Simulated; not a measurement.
`O[SiH](O)C#[C][GeH3]` + `O/C=C/[SiH2]Cl` → `O[SiH](O)/C=C\[SiH2]Cl` + `OC#[C][GeH3]`  (redistribution)

Isolated molecules relaxed with PBE0-D4/def2-TZVP; ΔE leaves out vibrations. CCSD(T)/CBS adds triple-zeta CCSD(T) − MP2 to the extrapolated MP2 energy (def2 sets, frozen cores). Double bonds are as drawn, so ΔE can hold a change between cis and trans. Functionals use def2-TZVPP. For Ge outer-core shells are correlated without core-valence functions, which leaves a few kJ/mol of doubt a bond. Scalar relativity is left out up to krypton. Each species was taken in one conformer, which may not be the lowest.

CCSD(T)/CBS gives +0.87 eV.

**Question.** Another level gave +0.82 eV. Which?
A. HF/def2-TZVPP
B. PBE0-D4/def2-TZVPP
C. SCS-MP2/def2-TZVPP
D. PBE/def2-TZVPP

**Answer.** D. PBE 0.82, HF/def2-TZVPP 0.95, SCS-MP2/def2-TZVPP 0.90, PBE0-D4 0.76 eV.

Largest T1 diagnostic among the species: 0.013.

In def2-TZVPP, CCSD(T) changes the Hartree–Fock value by −0.10 eV (the triples alone add −0.01 eV) and MP2 changes it by −0.07 eV. The D4 term adds −0.09 eV with B3LYP and −0.05 eV with PBE0; it sums over pairs of atoms, weighted by their polarisabilities, and B3LYP, whose exchange is more repulsive, gets the larger term.

B3LYP here is the variant with VWN-RPA as its local correlation; programs differ in this.

CCSD(T)/CBS has its own doubt, a few kJ/mol and more with outer-core shells, so smaller differences from it don't rank the levels.

Wall-clock times of runs on species here (8 to 14 atoms): PBE0-D4/def2-TZVPP single point (4 runs), 1.9 to 3.2 s each on 2 to 4 threads, plus one NVIDIA H100 GPU for 2 of the runs; PBE0-D4/def2-TZVP vibrational analysis, 2.1 min on 2 threads. They ran on AMD EPYC 7R13 or Arm Neoverse V2. The hosts and some GPUs were shared, so the times are rough. The program was a development build.
